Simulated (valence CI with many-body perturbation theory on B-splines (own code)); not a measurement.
Rg XLVII: input, log and results

Calculated by relativistic CI+MBPT: five valence electrons over a frozen Dirac-Fock core [Kr] 4d10 4f14, radial functions for each j: 11 s, 11 p, 10 d, 8 f, 5 g, 2 h, with the one-electron correlation potential Σ1 (screened to all orders), the two-electron term Σ2, the three-electron term Σ3, Breit, model QED; selected single and double excitations, second order for the rest, scaled by the run's own slope (own B-spline code, finite nucleus).

Command, and the settings that its task file holds:

```sh
python run_cv.py task.json out
```

```
atom Rg  Z=111  mass_number=282  rms_radius_fm=6.0522
core [Kr] 4d10 4f14
valence 5s2 5p3
avg = 1
basis = M
breit = 1
cap = 32000
capref = 2000
cscale = 1
de = 0.0
dress = 0
eps = 2e-08
extrap = 1
h = 0.27
hh = 1
l2 = 3
lcore = 6
maxit = 60
n2 = 5
natural = 1
nlev = 150
nno = [5, 5, 5, 4, 2, 1]
nroot = 36
nsp = [6, 6, 5, 4, 3, 1]
pt2 = 1
qed = 1
rpa = 1
s1 = 1
s2 = 1
s3 = 1
screen = 1
tol = 2e-05
whole = 1
```

It took 2.2 min on 1 thread of AMD EPYC 7R43 64-Core Processor (Zen 3), with other jobs on the host.

Log. The first blocks belong to the next ion, which gives the ionisation energy. Fields: 2J, parity (1 odd), roots, reference size, generating configurations, candidates as configurations/state functions, variational space P, stored matrix elements, Davidson steps; e2 is the range of second-order energies in hartree. The first line gives the box (bohr), its intervals, the orbitals and the steps of their self-consistent field. Window is the range of levels sought, series limit the energy at which the first omitted orbital would enter, core excitation an estimate of the first excitation out of the core, left out the lowest levels not solved, and shifts from estimates the range by which levels moved from their first estimate, all in cm⁻¹.

```
rmax 6.0 intervals 59 orbitals 83 references ['5s2 5p3', '5s2 5p2 5d', '5s 5p4', '5s2 5p2 5f', '5s 5p3 5d'] scf 4 t 2.2
2J=0 par=0 roots 2 ref 16 generators 5 cand 12761/20291 P 2309/3200 nnz 1.4e+06 it 5
2J=0 par=0 roots 2 ref 16 generators 8 cand 14567/24879 P 3355/4817 nnz 2.9e+06 it 5
   second order: generators 13 cand 27959/53363 e2 -0.00004 -0.00001
reference levels 1300, estimated 31, window 2945570 1/cm; series limit 10421797, core excitation 3681962
2J=3 par=1 roots 3 ref 147 generators 6 cand 24492/204235 P 1747/6399 nnz 4.6e+06 it 4
2J=3 par=1 roots 3 ref 147 generators 15 cand 48199/496524 P 6576/29460 nnz 9.4e+07 it 6
   second order: generators 23 cand 66282/892262 e2 -0.00015 -0.00007
2J=3 par=0 roots 3 ref 112 generators 5 cand 25611/188585 P 1615/6399 nnz 4.2e+06 it 4
2J=3 par=0 roots 3 ref 112 generators 14 cand 55931/602394 P 6001/32000 nnz 8.6e+07 it 5
   second order: generators 25 cand 68214/862585 e2 -0.00087 -0.00024
2J=5 par=0 roots 3 ref 126 generators 4 cand 24937/229023 P 1476/6400 nnz 4.3e+06 it 4
2J=5 par=0 roots 3 ref 126 generators 17 cand 67659/910235 P 5549/31987 nnz 7.9e+07 it 5
   second order: generators 28 cand 78494/1243153 e2 -0.00148 -0.00054
2J=5 par=1 roots 2 ref 164 generators 4 cand 26506/185537 P 1561/6388 nnz 4e+06 it 4
2J=5 par=1 roots 2 ref 164 generators 14 cand 64536/894732 P 5817/31994 nnz 1e+08 it 5
   second order: generators 24 cand 85969/1472960 e2 -0.00025 -0.00025
2J=1 par=1 roots 2 ref 86 generators 6 cand 30985/164536 P 1830/6398 nnz 4.3e+06 it 4
2J=1 par=1 roots 2 ref 86 generators 11 cand 49449/336814 P 7500/30973 nnz 7.8e+07 it 6
   second order: generators 23 cand 68708/535476 e2 -0.00020 -0.00009
2J=1 par=0 roots 2 ref 67 generators 5 cand 26213/124149 P 1916/6390 nnz 4.1e+06 it 4
2J=1 par=0 roots 2 ref 67 generators 10 cand 46053/281845 P 7568/31506 nnz 8.1e+07 it 5
   second order: generators 17 cand 56770/384725 e2 -0.00014 -0.00013
left out: unestimated 4304549, estimated 3364381, shifts from estimates -43 to 13
operators 10.2
```

The Davidson iterations converged.

No measured spectrum was set against this ion. As an estimate, large intervals hold to a few tenths of a per cent, small ones and those within an open d or f shell to about a per cent. The list stops below the first excitations out of the core. The start configuration was taken from a lighter ion of the sequence.

```yaml
Valence_energy: -415.2315 hartree
Ionisation_energy: 1912.3 eV
Reference_configurations_for_the_orbitals: 5s2 5p3, 5s2 5p2 5d, 5s 5p4, 5s2 5p2 5f, 5s 5p3 5d
Radial_orbitals: 83
Box_radius: 5.955 bohr
Largest_variational_space: 32000
Lowest_levels: (5s^2 5p1/2^2 5p3/2) J=3/2 0.00, (5s^2 5p1/2^2 5d3/2) J=3/2 166.45, (5s^2 5p1/2^2 5d5/2) J=5/2 214.97, (5s^2 5p1/2 5p3/2^2) J=3/2 246.73, (5s^2 5p1/2 5p3/2^2) J=5/2 251.03, (5s^2 5p1/2 5p3/2^2) J=1/2 257.09, (5s 5p1/2^2 5p3/2^2) J=5/2 357.36 eV
```

Levels are named by their leading jj configuration (3d3/2^4 stands for four electrons in 3d with j = 3/2), which in mixed levels can hold well under half, so a name can repeat and another be missing.
